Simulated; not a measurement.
Results of a calculation; reference values are marked as such.
Effect of the nuclear size on the seaborgium ion Sg+, [Rn] 5f14 6d3 7s2. Code: a radial shooting solver on a logarithmic mesh with Libxc functionals. Model: Dirac Kohn-Sham, relativistic LDA (MacDonald-Vosko exchange, VWN5 correlation), spin-unpolarised, spherical densities, finite nucleus; open shells fill j = l - 1/2 first; Fermi nuclear charge, rms radius 5.97 fm. The rms radius is varied about that value; shifts are against it.

rms radius (fm),total energy shift (eV),density at nucleus (e/bohr^3),1s1/2 shift (meV),2s1/2 shift (meV),6s1/2 shift (meV),6p1/2 shift (meV),7s1/2 shift (meV),6d3/2 shift (meV),7p1/2 (empty) shift (meV)
4.9403,-460,2.336e+07,-168000,-33100,-134,-7.18,-13.2,7.82,1.95
5.5012,-211,2.144e+07,-76900,-15200,-61.3,-3.31,-6.03,3.58,0.893
5.9666,0,2.009e+07,0.000,0.000,0.000,0.000,0.000,0.000,0.000
6.2291,120,1.941e+07,43900,8670,35.0,1.91,3.44,-2.05,-0.509
6.9034,434,1.787e+07,158000,31200,126,6.93,12.4,-7.38,-1.83

Slopes of the eigenvalues against <r^2> in GHz/fm^2, as finite differences over the two radii next to the reference (eigenvalue slopes, not the field-shift constants of lines): 1s1/2 3420000, 2s1/2 675000, 6s1/2 2730, 6p1/2 148, 7s1/2 268, 6d3/2 -159, 7p1/2 (empty) -39.7.

Timing: 5 timed runs behind this took 0.21 s of wall time each, on one thread (processor not recorded).
